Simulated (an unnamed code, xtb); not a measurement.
One start relaxed at several levels (xtb for GFN2-xTB, else the unnamed code in def2-TZVP; the unnamed code runs unrestricted): C3H6Cl (intended: SMILES C[C](C)Cl), torsions set: C1-C2-C3-H8 = -60 deg, H5-C1-C2-C3 = 90 deg.

```xyz
10

C     -0.8161    -1.0407    -0.0019
C     -0.2176     0.2614    -0.3843
C      0.8773     0.9132     0.3763
Cl    -0.4076     0.7459    -2.0204
H     -1.6707    -0.9173     0.6793
H     -1.1688    -1.5598    -0.8899
H     -0.0828    -1.6657     0.5101
H      0.5694     1.1158     1.4045
H      1.1639     1.8767    -0.0644
H      1.7528     0.2705     0.3905
```
Charge 0, spin multiplicity 2.

Bonds are judged by distance (1.2 times the sum of covalent radii, 1.32 for bridging hydrogen, 1.5 where pieces are held stiffly; atoms across a flat four-ring of two O, N, S or halogen bridges, and doubly bridged s-block atoms, are not joined).

The multiplicity alone is fixed; the levels may sit in different spatial states.

| level | first stationary point | lowering from it (kcal/mol) | final structure | point group | C–C bonds (Å) | C–Cl bonds (Å) | C–H bonds (Å) | lowest mode (cm⁻¹) | rough cost (core-s, shared machine) |
|---|---|---|---|---|---|---|---|---|---|
| GFN2-xTB | minimum | 0.0 | same bonds | Cs | 1.483 | 1.717 | 1.088 to 1.098 | 94 | - |
| PBE-D3(BJ) | minimum | 0.0 | same bonds | Cs | [?] | [?] | [?] | [?] | 400 |

Question: Estimate the withheld PBE-D3(BJ) entries.

Answer: 
- PBE-D3(BJ), C–C bonds (Å): 1.485
- PBE-D3(BJ), C–Cl bonds (Å): 1.737
- PBE-D3(BJ), C–H bonds (Å): 1.099 to 1.110
- PBE-D3(BJ), lowest mode (cm⁻¹): 144

GFN2-xTB: This xTB method has no spin polarisation; the multiplicity only sets the occupations.
PBE-D3(BJ): At the end point <S²> = 0.75.
